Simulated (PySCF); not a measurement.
Screening by computed properties: pick the candidate that meets the target.

Each SMILES stands for a single optimised conformer of the isolated species, non-relativistic unless stated. Electronic properties by PySCF.

The conformers computed, where there is a choice (atom-mapped SMILES and torsion angles):
- `[CH2:1]=[C:2]1[SiH2:3][CH2:4][CH:5]=[C:6]1[C:7]([CH3:8])=[S:9]`: C5–C6–C7–C8 145°
- `[CH3:1][CH2:2][N:3]([SiH3:4])[SiH2:5][CH2:6][CH2:7][C:8]#[N:9]`: C1–C2–N3–Si4 83°, C2–N3–Si5–C6 -152°, N3–Si5–C6–C7 55°, Si5–C6–C7–C8 -177°
- `[CH2:1]=[CH:2][CH2:3]/[CH:4]=[N:5]\[SiH2:6][N:7]([CH3:8])[SiH3:9]`: C1–C2–C3–C4 110°, C2–C3–C4–N5 90°, C4–N5–Si6–N7 114°, N5–Si6–N7–C8 158°

The conformers of `C=C[C@@H]1CCC[Si@]1(F)P` and `CO[C@@H]1[C@@H](F)CCC(=O)[C@@H]1F` aren't listed.

Problem. Wanted: HOMO–LUMO gap below 6 eV (PBE0/pcSseg-1) and HOMO energy above -6.4 eV (PBE0/pcSseg-1), at GFN2-xTB geometries. Which candidate meets both?
A. `CCN([SiH3])[SiH2]CCC#N`
B. `C=C1[SiH2]CC=C1C(C)=S`
C. `C=CC/C=N\[SiH2]N(C)[SiH3]`
D. `CO[C@@H]1[C@@H](F)CCC(=O)[C@@H]1F`
E. `C=C[C@@H]1CCC[Si@]1(F)P`

Solution. B. Computed values:
| species | HOMO–LUMO gap | HOMO energy |
| --- | --- | --- |
| C=C1[SiH2]CC=C1C(C)=S | 3.77 eV | -6.10 eV |
| C=CC/C=N\[SiH2]N(C)[SiH3] | 5.71 eV | -6.69 eV |
| CO[C@@H]1[C@@H](F)CCC(=O)[C@@H]1F | 6.71 eV | -7.41 eV |
| C=C[C@@H]1CCC[Si@]1(F)P | 7.04 eV | -7.01 eV |
| CCN([SiH3])[SiH2]CCC#N | 7.44 eV | -7.23 eV |

Timing: 5 timed runs behind this (PBE0/pcSseg-1 NMR shielding; inputs of 19 to 23 atoms) took 52 s to 2.1 min of wall time each (median 76 s), on one thread of various Arm Neoverse and Intel Xeon processors. The hosts were shared, so the times are rough.
